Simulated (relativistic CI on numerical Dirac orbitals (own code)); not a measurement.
## One change at a time: At LXXXIV

Base calculation: Dirac-Coulomb-Breit CI, KLI orbitals optimised for each configuration, a model potential for QED, unscaled Slater integrals.

CI space: 1s², 1s2s, 1s2p, 1s3s, 1s3p, 1s3d, 1s4s, 1s4p, 1s4d, 1s4f, 1s5s, 1s5p, 1s5d, 1s5f, 1s5g, 1s6s, 1s6p, 1s6d, 2s². Levels of other configurations are missing.

Variants: (1) QED terms removed. Shifts of the energy above 1s² ¹S0, in eV, for the lowest level and the first level of each name with at least 55 % of one term (blank where a level changes its place among those of its configuration and J or its character, or is not in the variant):

```csv
Level,Base,Δ(1)
1s² ¹S0,0.0,0.0
1s2s ³S1,80168.7,+160.1
1s2p ³P°1,80305.9,+190.8
1s2s ¹S0,80377.9,+160.0
1s2p ³P°0,80382.5,+190.9
1s2p ³P°2,83296.4,+189.5
1s2p ¹P°1,83355.2,+189.5
1s3s ³S1,95967.2,+186.1
1s3p ³P°1,96002.8,+195.2
1s3p ³P°0,96022.5,+195.2
1s3s ¹S0,96022.7,+185.9
1s3p ³P°2,96894.3,+194.7
1s3d ³D2,96903.6,+196.7
1s3d ³D1,96910.1,+196.7
```

At this charge energies of transitions that change n are usually good to better than 1 %, and those within a shell (Δn = 0) to a few per cent.

Ionisation energy from the two ground configurations alone: base 107924 eV; QED terms removed 108121 eV. The NIST ASD value (theoretical) is 107930 eV.

LS names give the leading component of a level, which can be under half, so a name can repeat, a term be missing and a line seem to break the LS rules.

Cost: of two timed runs behind this, the shorter took 0.21 s of wall time and the longer 1.4 s, on one thread (processor not recorded).
